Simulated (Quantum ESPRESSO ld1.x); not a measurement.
All-electron atom: Po V in [Hg]. All-electron calculation, Dirac Kohn-Sham, PBE, spin-unpolarised, spherical densities, point nucleus. Program: ld1.x of Quantum ESPRESSO 7.5.

Normalised radial functions P(r) = r R(r) (large component), r in bohr:

```
   r/bohr * 5s1/2, o 6s1/2 (the largest magnitude, 1.35, reaches the edge; | marks zero, & curves that meet)
0.0009277                             |o*
 0.001237                             |o*
 0.001664                             |o *
 0.002219                             |o *
 0.002983                             | o *
 0.003979                             | o  *
 0.005349                             | o  *
 0.007134                             | o  *
 0.009592                             | o *
  0.01279                             |o *
   0.0172                             &
  0.02294                          * o|
  0.03084                       *   o |
  0.04114                     *    o  |
  0.05531                       *   o |
  0.07377                             &
  0.09918                             |  o    *
   0.1323                             |   o     *
   0.1778                             |o *
   0.2372                   *     o   |
   0.3189              *        o     |
   0.4254                            *o
   0.5719                             |       o          *
   0.7628                             |       o                  *
    1.026                          o  |                  *
    1.368               o             |       *
    1.839            o                | *
    2.453                 o           *
    3.298                        o    *
    4.398                            o*
    5.913                             &
```

5s1/2: eigenvalue -212.10 eV, 4 radial nodes at r = 0.0180, 0.0729, 0.189, 0.434 bohr, <r> = 0.810 bohr, 90 % of the charge inside 1.15 bohr. 6s1/2: eigenvalue -53.810 eV, 5 radial nodes at r = 0.0180, 0.0728, 0.187, 0.419, 0.953 bohr, <r> = 1.88 bohr, 90 % of the charge inside 2.68 bohr.

Run time: the calculation behind this took 0.81 s of wall time on one thread (processor not recorded).
